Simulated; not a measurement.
Reaction (β-hydride elimination): `COB[SiH2][SiH3]` → `B[SiH2][SiH3]` + `C=O`

Program: an electronic-structure code. Geometries: PBE0-D4/def2-TZVP. ΔE: electronic, gas phase. CBS: MP2 limit from def2 TZ/QZ plus the TZ coupled-cluster correction, frozen cores. This one scheme is used for every species. Functionals use def2-TZVPP. B3LYP here is the variant with VWN-RPA as its local correlation; programs differ in this. Each species was taken in one conformer, which may not be the lowest.

`COB[SiH2][SiH3]`:

Cartesian coordinates in Å:
```
C -1.302 -0.482 2.520
O -0.247 -0.198 1.619
B -0.128 -0.810 0.432
Si 1.378 -0.257 -0.796
Si 0.532 1.258 -2.372
H -1.864 0.436 2.702
H -0.873 -0.825 3.464
H -1.968 -1.249 2.116
H -0.947 -1.638 0.113
H 2.510 0.398 -0.079
H 1.914 -1.427 -1.551
H -0.568 0.629 -3.155
H 1.585 1.705 -3.324
H -0.021 2.460 -1.689
```

`B[SiH2][SiH3]`:

Z-matrix (Å, degrees):
```
Si
Si 1 2.356
B 1 1.988 2 102.8
H 1 1.490 2 107.3 3 -121.5
H 1 1.490 2 107.3 3 121.4
H 2 1.488 1 110.0 3 -178.7
H 2 1.487 1 110.4 3 61.4
H 2 1.487 1 110.5 3 -58.7
H 3 1.195 1 120.8 2 87.2
H 3 1.195 1 120.9 2 -87.0
```

`C=O`:

```xyz
4

C     0.005    0.000    0.000
O    -1.189   -0.060   -0.017
H     0.604   -0.439    0.823
H     0.580    0.499   -0.806
```

Question: Is it downhill or uphill in electronic energy at CCSD(T)/CBS, and by how much? (Estimate.)

Answer: the program gave: Uphill: ΔE = +61.2 kcal/mol.

Question: What do these levels give: PBE-D4, r2SCAN-D4, PBE0-D4, B3LYP-D4, ωB97M-V, B2PLYP, r2SCAN, PBE0, MP2/def2-TZVPP, HF/def2-QZVPP, SCS-MP2/def2-QZVPP, MP2/CBS(def2)? (Best estimate.)

Answer: Computed: PBE-D4 61.9, r2SCAN-D4 62.8, PBE0-D4 64.0, B3LYP-D4 60.2, ωB97M-V 61.8, B2PLYP 59.4, r2SCAN 62.4, PBE0 62.7, MP2/def2-TZVPP 62.1, HF/def2-QZVPP 54.0, SCS-MP2/def2-QZVPP 59.6, MP2/CBS(def2) 63.2 kcal/mol.

Largest T1 diagnostic among the species: 0.015.

From PBE to PBE0 (25 % exact exchange), in def2-TZVPP and without D4, ΔE moves by +2.3 kcal/mol. In def2-TZVPP, CCSD(T) changes the Hartree–Fock value by +6.2 kcal/mol (the triples alone add +0.5 kcal/mol) and MP2 changes it by +8.1 kcal/mol.

Wall-clock times of runs on species here (4 to 14 atoms): PBE-D4/def2-TZVPP single point (3 runs), 0.4 to 3.2 s each on 2 to 4 threads; B3LYP-D4/def2-TZVPP single point (3 runs), 0.5 to 6.5 s each on 2 to 4 threads; CCSD(T)/def2-QZVPP single point, 7 s on 2 threads; wB97M-V/def2-TZVPP single point (3 runs), 1.2 to 16 s each on 2 to 4 threads; MP2/def2-QZVPP single point (2 runs), 22 to 33 s each on 2 to 4 threads; PBE0-D4/def2-TZVP vibrational analysis (2 runs), 4 s to 2 min each on 2 threads. They ran on Arm Neoverse V1 or Arm Neoverse V2 (where recorded). Some hosts were shared with other jobs. The program was a development build.
